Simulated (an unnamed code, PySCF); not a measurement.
# Ce(CN)3 in two programs

Ce(CN)3 (singlet in the valence; each metal's 4f electrons, 1 of them, lie in its core potential, out of spins and levels), relaxed with PySCF 2.14.0, RKS PBE0, Ce lcecp-1-SVP with ECP47, C def2-SVP, N def2-SVP; non-relativistic Hamiltonian with scalar-relativistic core potentials where named; density fitting; no spin-orbit coupling:

```xyz
7

Ce    0.0000    0.0000    0.0000
C     2.4613    0.0000    0.0000
N     3.6283    0.0000    0.0000
C    -1.2306    2.1315    0.0000
N    -1.8142    3.1422    0.0000
C    -1.2306   -2.1315    0.0000
N    -1.8141   -3.1422    0.0000
```

There the HOMO–LUMO gap is 5.93 eV. The 4f levels lie in the core potential and are missing.

The same geometry by the unnamed code (PBE, PAW with the 4f shell of lanthanides and the 5f shell of actinides in the valence, a periodic box with 9 Å of vacuum; gaps over both spins; site moments in spheres, but by Gaussian weights under spin-orbit coupling, so that the two can't be compared; unpaired electrons at the start: 1, along z under spin-orbit coupling; the open shells may stand above their lowest state):

```csv
spin-orbit coupling,U on f (eV),gap (eV),spin moment on Ce1 (μB),orbital moment of its f shell (μB),largest force component (eV/Å)
without,0,0.32,0.94,–,0.89
```

Problem. What does the run without spin-orbit coupling and with U = 5 eV give?

Solution. gap (eV): 3.55, spin moment on Ce1 (μB): 0.95, largest force component (eV/Å): 0.71. It took 63 s on 2 threads of Arm Neoverse V1 (shared host), peak memory 1.3 GiB.

Semilocal functionals tend to give orbital moments well under those of Hund's rules.

Without U the plane-wave gap ends on 4f levels, which the Gaussian run lacks; U moves filled and empty 4f levels apart, though the lowest empty ones can remain 4f.

The spin-orbit runs use fully relativistic datasets of their own, so changes of a few hundredths of an eV needn't come from the coupling.

A frequency check found unstable modes (1, the lowest at -32 cm⁻¹), so the relaxed geometry is a saddle point, or these are noise. An lcecp potential fixes the number of 4f electrons, so in runs with it no electron can move into or out of that shell.
